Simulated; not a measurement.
Geometry (Å), basis cc-pVQZ:
```xyz
11

C     -2.86881    -0.38633     0.39700
C     -1.38422    -0.25469     0.73714
O     -0.64773    -0.02428    -0.41325
Ge     1.25170     0.18160    -0.27736
H     -3.22772     0.52808    -0.08323
H     -3.02335    -1.21349    -0.30121
H     -3.47082    -0.56936     1.29499
H     -1.04970    -1.17334     1.25458
H     -1.25332     0.56186     1.47176
H      1.46981    -1.09964     0.72634
H      1.20052     1.19522     1.01356
```

Output of a run of the program:

```
Functional definition: PBE
integrals: 2.72 GiB planned
2603 factors; integrals over basis functions are off by at most 1.1e-3 eV
0.67 GiB of the device are held for the grids
4.88 GiB of device memory are held for the factors and their scratch space
mean field: 5.11 GiB planned
mean field evaluation 1: about -60738.0994 eV, gradient 4.9e1 eV
mean field evaluation 2: about -60738.0965 eV, gradient 4.9e1 eV
mean field evaluation 4: about -60742.8784 eV, gradient 1.5e1 eV
mean field evaluation 8: about -60743.3862 eV, gradient 6.4e-1 eV
mean field evaluation 16: about -60743.3866 eV, gradient 4.1e-4 eV
mean field -60743.38658718 eV, -2232.2782837326 hartree, gradient 3.0e-6 eV, S^2 0.000000; 0 other end points of the search recorded, 0 dependent functions left out
17 core orbitals not correlated
reference -60683.68897847 eV, -2230.0844370770 hartree; 13, 13 occupied and 413, 413 virtual orbitals, 2603 factors
Total energy: -60719.65351254 eV, -2231.4061093264 hartree
```

Write an input that produces this run.

One answer among several that fit: 
Input:
```yaml
crystal:
  periodic: [false, false, false]
  atoms:
    - {symbol: C, position_ang: [-2.86880781, -0.38632740, 0.39700140]}
    - {symbol: C, position_ang: [-1.38422114, -0.25469204, 0.73714328]}
    - {symbol: O, position_ang: [-0.64772545, -0.02428354, -0.41325496]}
    - {symbol: Ge, position_ang: [1.25170498, 0.18159550, -0.27736305]}
    - {symbol: H, position_ang: [-3.22771773, 0.52807720, -0.08323026]}
    - {symbol: H, position_ang: [-3.02335485, -1.21348871, -0.30120626]}
    - {symbol: H, position_ang: [-3.47081588, -0.56936230, 1.29498665]}
    - {symbol: H, position_ang: [-1.04970480, -1.17334265, 1.25457896]}
    - {symbol: H, position_ang: [-1.25332153, 0.56186458, 1.47175910]}
    - {symbol: H, position_ang: [1.46981083, -1.09964054, 0.72633706]}
    - {symbol: H, position_ang: [1.20052180, 1.19522131, 1.01356409]}
basis:
  gaussian:
    orbitals: cc-pVQZ
hamiltonian:
  xc: pbe
total_charge: -1
magnetization: {spin_polarized: false}
correlation: {method: rpa, electrons: outside_noble_gas}
```
